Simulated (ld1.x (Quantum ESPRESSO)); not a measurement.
Zr: TM semilocal pseudisation with LDA (PZ), scalar-relativistic reference atom.

The input file (ld1.x (Quantum ESPRESSO) 7.5):

```
&input
   title='Zr', zed=40., rel=1, dft='PZ', iswitch=3,
   config='[Kr] 4d2 5s1.5 5p0.5',
   nld=3, rlderiv=3.35, eminld=-4.0, emaxld=5.0, deld=0.02
 /
 &inputp
   pseudotype=1, tm=.true., lloc=1,
   nlcc=.false.,
   file_pseudopw='Zr.pp', file_wfcaegen='ae.wfc', file_wfcncgen='nc.wfc'
 /
3
5S  1  0   1.50   0.00  3.10  3.10  0.0
4D  3  2   2.00   0.00  2.30  2.30  0.0
4P  2  1   6.00   0.00  2.20  2.20  0.0
 &test
   configts(1)='4p6 4d2 5s1.5 5p0.5'
 /
```

Command:

```bash
ld1.x < Zr.in > Zr.out
```

The program printed (shortened: banner, matrices, multipoles, cross overlaps and the repeated all-electron block are left out):

```
Program LD1 v.7.5
     --------------------------- All-electron run ----------------------------

     Zr
     scalar relativistic calculation

     atomic number is 40.00
     dft =PZ   lsd =0 sic =0 latt =0  beta=0.20 tr2=1.0E-14
     Exchange-correlation= PZ
                           (   1   1   0   0   0   0   0)
     mesh =1225 r(mesh) = 100.59681 a.u. xmin = -7.00 dx = 0.01250
     1 Ry =  13.60569312 eV, c = 137.03599908

     n l     nl                  e(Ry)          e(Ha)          e(eV)
     1 0     1S 1( 2.00)     -1308.2593      -654.1297    -17799.7751
     2 0     2S 1( 2.00)      -181.3533       -90.6766     -2467.4371
     2 1     2P 1( 6.00)      -161.8581       -80.9291     -2202.1917
     3 0     3S 1( 2.00)       -29.7136       -14.8568      -404.2747
     3 1     3P 1( 6.00)       -23.3635       -11.6817      -317.8765
     4 0     4S 1( 2.00)        -4.0532        -2.0266       -55.1463
     4 1     4P 1( 6.00)        -2.4351        -1.2175       -33.1310
     3 2     3D 1(10.00)       -12.9050        -6.4525      -175.5821
     4 2     4D 1( 2.00)        -0.3148        -0.1574        -4.2837
     5 0     5S 1( 1.50)        -0.3662        -0.1831        -4.9826
     5 1     5P 1( 0.50)        -0.1372        -0.0686        -1.8664

     final scf error:  9.5E-15 reached in  38 iterations

     Etot =   -7189.079567 Ry,   -3594.539783 Ha,  -97812.410423 eV

     Ekin =    7389.722711 Ry,    3694.861355 Ha,  100542.299468 eV
     Encl =  -17316.641334 Ry,   -8658.320667 Ha, -235604.907910 eV
     Eh   =    2957.608458 Ry,    1478.804229 Ha,   40240.313052 eV
     Exc  =    -219.769401 Ry,    -109.884701 Ha,   -2990.115033 eV

     normalization and overlap integrals

     s(1S/1S) =  1.000000  <r> =   0.0371  <r2> =    0.0019  r(max) =   0.0241
     s(2S/2S) =  1.000000  <r> =   0.1628  <r2> =    0.0312  r(max) =   0.1368
     s(2P/2P) =  1.000000  <r> =   0.1418  <r2> =    0.0246  r(max) =   0.1093
     s(3S/3S) =  1.000000  <r> =   0.4594  <r2> =    0.2420  r(max) =   0.4111
     s(3P/3P) =  1.000000  <r> =   0.4628  <r2> =    0.2497  r(max) =   0.4010
     s(4S/4S) =  1.000000  <r> =   1.2116  <r2> =    1.6669  r(max) =   1.0764
     s(4P/4P) =  1.000000  <r> =   1.3683  <r2> =    2.1526  r(max) =   1.1748
     s(3D/3D) =  1.000000  <r> =   0.4528  <r2> =    0.2481  r(max) =   0.3451
     s(4D/4D) =  1.000000  <r> =   2.2620  <r2> =    6.3745  r(max) =   1.6058
     s(5S/5S) =  1.000000  <r> =   3.6574  <r2> =   15.2773  r(max) =   3.0760
     s(5P/5P) =  1.000000  <r> =   5.0031  <r2> =   29.0064  r(max) =   4.1005

     ------------------------ End of All-electron run ------------------------

     --------------------- Generating NC pseudopotential ---------------------

      Generating local pot.: lloc=1, matching radius rcloc =   2.2000

      Wfc   5S  rcut= 3.115  Using Troullier-Martins method

      Wfc   4D  rcut= 2.307  Using Troullier-Martins method

     ------------------- End of pseudopotential generation -------------------

     Computing logarithmic derivative in   3.33639
     Computing logarithmic derivative in   3.33639
     Computing the partial wave expansion
     R is outside the sphere for l=    0 j= 0.00
       no projector for channel:   1
     R is outside the sphere for l=    2 j= 0.00

     ---------------------- Testing the pseudopotential ----------------------

     Zr
     scalar relativistic calculation

     atomic number is 40.00   valence charge is 10.00
     dft =PZ   lsd =0 sic =0 latt =0  beta=0.20 tr2=1.0E-14
     mesh =1225 r(mesh) = 100.59681 xmin = -7.00 dx = 0.01250

     n l     nl             e AE (Ry)        e PS (Ry)    De AE-PS (Ry)
     2 1     4P   1( 6.00)       -2.43508       -2.43508        0.00000
     3 2     4D   1( 2.00)       -0.31484       -0.31484        0.00000
     1 0     5S   1( 1.50)       -0.36621       -0.36621        0.00000
     3 1     5P   1( 0.50)       -0.13718       -0.14310        0.00591  !

     eps = 7.4E-15  iter = 17

     Etot =   -7189.079567 Ry,   -3594.539783 Ha,  -97812.410423 eV
     Etotps =   -60.585578 Ry,     -30.292789 Ha,    -824.308779 eV

     Ekin =      24.707385 Ry,      12.353692 Ha,     336.161096 eV
     Encl =    -124.248925 Ry,     -62.124462 Ha,   -1690.492744 eV
     Ehrt =      47.215876 Ry,      23.607938 Ha,     642.404721 eV
     Ecxc =      -8.086795 Ry,      -4.043398 Ha,    -110.026457 eV
     Epseu=      -0.173118 Ry,      -0.086559 Ha,      -2.355396 eV

     ---------------------- End of pseudopotential test ----------------------
```

Generation and configuration tests took about 1.7 s on one core of a shared server CPU.
